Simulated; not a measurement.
Program: an electronic-structure code.

The input (input.yaml):

```yaml
crystal:
  periodic: [false, false, false]
  atoms:
    - { symbol: Zr, position_ang: [0.014383, -0.023981, 0.010243] }
    - { symbol: Cl, position_ang: [0.004449, -0.00745, 2.351875] }
    - { symbol: Cl, position_ang: [2.219032, -0.007347, -0.779014] }
    - { symbol: F, position_ang: [-0.878726, 1.523001, -0.621425] }
    - { symbol: Cl, position_ang: [-1.102237, -1.924823, -0.77938] }
basis:
  gaussian: { orbitals: def2-SVP }
hamiltonian:
  xc: pbe
md:
  timestep: 2.0
  n_steps: 25
  ensemble: langevin
  temperature: 200.0
  initial_velocities: maxwell_boltzmann
  seed: 383064
  nose_hoover: { tau: 300.0, chain_length: 3 }
```

Command:

```bash
$ dft run input.yaml --threads 1 --pin off --max-ram 2048MiB --backend cpu --events-out ev --progress --plain --runs-dir out
```

Problem. What does the program answer?

Solution. The program refused the input.

```
Error: YAML parse error: error: line 16 column 13: unknown variant `langevin`, expected one of nve, nve_milne, nvt_langevin, nvt_nose_hoover, npt_langevin
  --> <input>:16:13
   |
14 |   timestep: 2.0
15 |   n_steps: 25
16 |   ensemble: langevin
   |             ^ unknown variant `langevin`, expected one of nve, nve_milne, nvt_langevin, nvt_nose_hoover, npt_langevin
17 |   temperature: 200.0
18 |   initial_velocities: maxwell_boltzmann
```

The PBE/def2-SVP dynamics run behind this (5 atoms in its input) lasted 0.02 s of wall time on one thread of Arm Neoverse V1. The host was shared with other jobs. The program was a development build.
